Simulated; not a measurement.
Relaxation of BMe2(k2-BH4) (C2H10B2) with RKS PBE0-D4/def2-SVP.

```sh
$ dft run in.yaml --threads 2 --pin off --events-out ev --progress --plain --max-ram 4352MiB
```

```yaml
crystal:
  periodic: [false, false, false]
  atoms:
    - {symbol: B, position_ang: [0.032100, -0.026300, 0.022250]}
    - {symbol: B, position_ang: [-1.186460, 1.026960, -0.836840]}
    - {symbol: C, position_ang: [-0.207590, -0.503930, 1.530090]}
    - {symbol: C, position_ang: [1.371530, -0.505930, -0.708760]}
    - {symbol: H, position_ang: [-0.206120, -1.590130, 1.610070]}
    - {symbol: H, position_ang: [-1.150460, -0.152620, 1.943550]}
    - {symbol: H, position_ang: [0.583940, -0.150080, 2.189760]}
    - {symbol: H, position_ang: [1.436610, -1.592120, -0.751040]}
    - {symbol: H, position_ang: [2.259710, -0.170190, -0.174230]}
    - {symbol: H, position_ang: [1.454040, -0.139270, -1.729900]}
    - {symbol: H, position_ang: [-2.168800, 1.378650, -0.297400]}
    - {symbol: H, position_ang: [-1.009420, 1.377550, -1.943500]}
    - {symbol: H, position_ang: [-1.057960, -0.256480, -0.746550]}
    - {symbol: H, position_ang: [-0.151120, 1.303900, -0.107510]}
basis:
  gaussian: {orbitals: def2-SVP}
hamiltonian: {xc: pbe0, dispersion: d4}
scf: {omitted_lower_state_checks: [starts]}
output: {orbitals: {seedname: orbitals}}
relax: {f_tol: 0.02, max_steps: 100}
```

It took 15 s on 2 threads of Arm Neoverse V1 on a shared host.

Positions (Å) and forces (eV/Å) at steps 1, 2, 3, 4, 5 of 5:

```xyz
14
step=1 energy=-3582.6448 eV
B     0.032   -0.026    0.022    0.382   -0.375    0.278
B    -1.186    1.027   -0.837    0.652   -0.533    0.466
C    -0.208   -0.504    1.530   -0.341    0.462   -0.649
C     1.372   -0.506   -0.709   -0.710    0.482   -0.111
H    -0.206   -1.590    1.610    0.056   -0.461   -0.098
H    -1.150   -0.153    1.944   -0.399    0.145    0.199
H     0.584   -0.150    2.190    0.403    0.177    0.160
H     1.437   -1.592   -0.751   -0.081   -0.470    0.077
H     2.260   -0.170   -0.174    0.277    0.170    0.328
H     1.454   -0.139   -1.730    0.056    0.144   -0.432
H    -2.169    1.379   -0.297   -0.584    0.101    0.579
H    -1.009    1.378   -1.944    0.351    0.106   -0.752
H    -1.058   -0.256   -0.747   -0.254   -0.401   -0.178
H    -0.151    1.304   -0.108    0.190    0.453    0.133
14
step=2 energy=-3582.7457 eV
B     0.046   -0.040    0.033    0.025   -0.045    0.020
B    -1.148    0.993   -0.810    0.148   -0.105    0.107
C    -0.245   -0.482    1.530    0.090    0.049   -0.239
C     1.359   -0.483   -0.744   -0.189    0.054    0.163
H    -0.243   -1.579    1.602    0.021   -0.132    0.036
H    -1.196   -0.118    1.940   -0.056    0.047   -0.036
H     0.562   -0.127    2.186    0.100    0.009    0.089
H     1.418   -1.580   -0.780    0.038   -0.134    0.007
H     2.248   -0.143   -0.195    0.117    0.008    0.063
H     1.433   -0.107   -1.773   -0.053    0.046   -0.039
H    -2.139    1.332   -0.231   -0.166    0.046    0.117
H    -0.935    1.332   -1.938    0.055    0.047   -0.197
H    -1.047   -0.304   -0.739   -0.070    0.022   -0.050
H    -0.113    1.307   -0.080   -0.061    0.091   -0.042
14
step=3 energy=-3582.7530 eV
B     0.041   -0.036    0.029    0.068   -0.071    0.049
B    -1.152    0.996   -0.813    0.024   -0.011    0.017
C    -0.235   -0.485    1.523   -0.005    0.026   -0.047
C     1.356   -0.486   -0.732   -0.044    0.026    0.011
H    -0.234   -1.585    1.594    0.004   -0.002    0.007
H    -1.186   -0.116    1.932    0.000   -0.004    0.009
H     0.579   -0.134    2.179    0.002   -0.009    0.004
H     1.415   -1.586   -0.766    0.008   -0.002    0.002
H     2.247   -0.147   -0.178    0.005   -0.008    0.000
H     1.428   -0.107   -1.761    0.008   -0.004   -0.003
H    -2.149    1.334   -0.226   -0.007    0.003   -0.001
H    -0.934    1.335   -1.949   -0.003    0.003   -0.006
H    -1.056   -0.300   -0.745   -0.024    0.024   -0.017
H    -0.121    1.316   -0.085   -0.036    0.029   -0.024
14
step=4 energy=-3582.7533 eV
B     0.042   -0.037    0.029    0.033   -0.034    0.024
B    -1.152    0.997   -0.813    0.004   -0.001    0.003
C    -0.234   -0.485    1.522   -0.006    0.013   -0.013
C     1.355   -0.485   -0.731   -0.015    0.012   -0.002
H    -0.235   -1.586    1.593    0.000    0.001    0.001
H    -1.184   -0.115    1.934    0.004   -0.004    0.003
H     0.582   -0.138    2.177   -0.001   -0.004    0.000
H     1.416   -1.586   -0.764    0.002    0.001    0.001
H     2.247   -0.147   -0.177   -0.001   -0.003   -0.001
H     1.429   -0.108   -1.761    0.004   -0.004    0.002
H    -2.151    1.334   -0.227    0.002    0.000   -0.004
H    -0.935    1.335   -1.950   -0.003    0.000    0.004
H    -1.057   -0.298   -0.747   -0.011    0.008   -0.008
H    -0.123    1.318   -0.087   -0.014    0.016   -0.009
14
step=5 energy=-3582.7534 eV
B     0.043   -0.037    0.030    0.002   -0.002    0.002
B    -1.153    0.996   -0.813   -0.002    0.002   -0.002
C    -0.234   -0.485    1.522    0.000    0.001    0.001
C     1.356   -0.485   -0.730    0.000    0.000   -0.001
H    -0.238   -1.585    1.592    0.000    0.000    0.000
H    -1.182   -0.112    1.936    0.001    0.000   -0.001
H     0.584   -0.142    2.177    0.000   -0.001   -0.001
H     1.417   -1.585   -0.763    0.000    0.000    0.000
H     2.247   -0.147   -0.176    0.000    0.000    0.000
H     1.430   -0.108   -1.760    0.000    0.000    0.001
H    -2.152    1.334   -0.228    0.000    0.000    0.000
H    -0.936    1.335   -1.950    0.000    0.000    0.000
H    -1.058   -0.298   -0.747    0.000   -0.002    0.000
H    -0.125    1.320   -0.088    0.001    0.001    0.001
```
